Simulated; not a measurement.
Species: Lv I. Configuration: [Rn] 5f14 6d9.5 7s2 7p4 7d0.5 (fractional occupations, a model configuration). All-electron calculation, scalar-relativistic Kohn-Sham, r2SCAN, spin-polarised, spherical densities, finite nucleus; open shells are filled with parallel spins first (spin-orbit coupling, left out, can overturn this in heavy ions); meta-GGA in the generalised Kohn-Sham scheme; Fermi nuclear charge, rms radius 6.12 fm (estimated from 0.836 A^(1/3) + 0.57 fm). Program: a radial shooting solver on a logarithmic mesh with Libxc functionals.

Normalised radial functions P(r) = r R(r), r in bohr:

| r | 6d up | 6d down |
|---|---|---|
| 0.0004332 | 0.0000 | 0.0000 |
| 0.0007524 | 0.0000 | 0.0000 |
| 0.001307 | 0.0001 | 0.0001 |
| 0.002269 | 0.0003 | 0.0003 |
| 0.003941 | 0.0014 | 0.0014 |
| 0.006845 | 0.0054 | 0.0054 |
| 0.01179 | 0.0199 | 0.0200 |
| 0.02048 | 0.0658 | 0.0662 |
| 0.03557 | 0.1712 | 0.1722 |
| 0.06178 | 0.2685 | 0.2702 |
| 0.1073 | 0.0441 | 0.0443 |
| 0.1863 | -0.3588 | -0.3610 |
| 0.3236 | 0.2077 | 0.2091 |
| 0.562 | 0.3228 | 0.3245 |
| 0.9761 | -0.8495 | -0.8551 |
| 1.695 | -0.7412 | -0.7405 |
| 2.921 | -0.1645 | -0.1551 |
| 5.072 | -0.0081 | -0.0069 |
| 8.809 | 0.0000 | 0.0000 |
| 15.3 | 0.0000 | 0.0000 |
| 26.57 | 0.0000 | 0.0000 |
| 46.14 | 0.0000 | 0.0000 |

6d up: eigenvalue -31.803 eV, 3 radial nodes at r = 0.113, 0.285, 0.657 bohr, <r> = 1.40 bohr, 90 % of the charge inside 2.05 bohr. 6d down: eigenvalue -31.171 eV, 3 radial nodes at r = 0.113, 0.285, 0.656 bohr, <r> = 1.39 bohr, 90 % of the charge inside 2.03 bohr.

Timing: the run behind this took 0.36 s (wall time) on one thread of AMD EPYC 7R43. The host was shared with other jobs.
